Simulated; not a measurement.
Consider the formal exchange of groups at a Ga–B bond: `Cl[BH][GaH2]` + `[F][ZnH]` → `[F][Zn][GaH2]` + `BCl`.

Gas-phase electronic energies from the program, PBE0-D4/def2-TZVP geometries. CCSD(T)/CBS adds triple-zeta CCSD(T) − MP2 to the extrapolated MP2 energy (def2 sets, frozen cores). This one scheme is used for every species. Functionals use def2-TZVPP. For Ga outer-core shells are correlated without core-valence functions, which leaves a few kJ/mol of doubt a bond. Scalar relativity is left out up to krypton.

```csv
level,ΔE (eV)
r2SCAN,-0.67
CCSD/def2-SVP,-0.80
```

**Question.** What does CCSD(T)/CBS give? (Estimate.)

**Answer.** The calculation gave: -0.72 eV. The listed levels differ from it by 0.05, -0.08 eV.

Largest T1 diagnostic among the species: 0.018.

Leaving LDA and LC-ωPBE aside and taking each functional with its dispersion term where it has one, the values, not all of them listed here, spread over 0.17 eV, from BHLYP-D4 to B97M-V. LDA lies +0.10 eV from PBE without D4. In def2-TZVPP, CCSD(T) changes the Hartree–Fock value by +0.18 eV (the triples alone add +0.02 eV) and MP2 by +0.16 eV. From BLYP to BHLYP (50 % exact exchange), in def2-TZVPP and without D4, ΔE moves by −0.04 eV.

Wall times of runs on species here (3 to 6 atoms): CCSD(T)/def2-SVP single point (2 runs), 0.25 to 2.1 s each; PBE0-D4/def2-TZVP vibrational analysis (4 runs), 3.1 to 67 s each. They ran on 2 threads of various AMD EPYC and Arm Neoverse processors (where recorded). Some hosts were shared with other jobs. The program was a development build.
